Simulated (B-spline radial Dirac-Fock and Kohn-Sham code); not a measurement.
## Scattering functions of Fr¹⁶⁺

System: Fr¹⁶⁺, [Xe] 4f14 5d3.

Input file task.json (cfg lists n, l and occupation; rrms is the nuclear radius in fm):

```json
{"items": [{
  "Z": 87,
  "q": 16,
  "cfg": [[1, 0, 2], [2, 0, 2], [2, 1, 6], [3, 0, 2], [3, 1, 6], [3, 2, 10], [4, 0, 2], [4, 1, 6], [4, 2, 10], [4, 3, 14], [5, 0, 2], [5, 1, 6], [5, 2, 3]],
  "A": 223,
  "rrms": 5.6951,
  "do": ["scatter"],
  "s": [0.0, 0.06, 0.07, 0.08, 0.1, 0.12, 0.15, 0.18, 0.22, 0.26, 0.32, 0.38, 0.46, 0.56, 0.68, 0.82, 0.99, 1.2, 1.45, 1.75, 2.12, 2.56, 3.1],
  "pz": [0, 0.1, 0.2, 0.3, 0.4, 0.5, 0.6, 0.8, 1.0, 1.2, 1.4, 1.6, 1.8, 2.0, 2.5, 3.0, 4.0, 5.0, 7.0, 10.0, 15.0, 20.0, 30.0, 40.0, 60.0, 100.0],
  "hv_scatter": [1000, 5000, 8047.8, 10000, 50000, 100000, 200000, 1000000]
}]}
```

Run with: `python xray_run.py task.json out`

The computed values come from a radial atomic solver: Dirac-Fock orbitals of the configuration average with a finite nucleus. f₀ is the Fourier transform of the spherical electron density, S the Waller-Hartree incoherent function, and s = sin θ/λ.

| s (Å⁻¹) | f₀ | S |
| --- | --- | --- |
| 0 | 71.000 | 0.000 |
| 0.06 | 70.626 | 0.324 |
| 0.07 | 70.492 | 0.440 |
| 0.08 | 70.338 | 0.572 |
| 0.1 | 69.971 | 0.883 |
| 0.12 | 69.529 | 1.255 |
| 0.15 | 68.730 | 1.912 |
| 0.18 | 67.781 | 2.674 |
| 0.22 | 66.308 | 3.817 |
| 0.26 | 64.634 | 5.063 |
| 0.32 | 61.836 | 7.039 |
| 0.38 | 58.817 | 9.053 |
| 0.46 | 54.669 | 11.703 |
| 0.56 | 49.615 | 14.896 |
| 0.68 | 44.105 | 18.518 |
| 0.82 | 38.624 | 22.372 |
| 0.99 | 33.183 | 26.400 |
| 1.2 | 27.808 | 30.552 |
| 1.45 | 22.857 | 34.814 |
| 1.75 | 18.681 | 39.349 |
| 2.12 | 15.542 | 44.244 |
| 2.56 | 13.269 | 49.006 |
| 3.1 | 11.034 | 53.276 |

f₀ starts at the number of electrons, 71, and has fallen to half at s ≈ 0.92 Å⁻¹. The sum of ⟨r²⟩ over the electrons is 14.19 bohr².
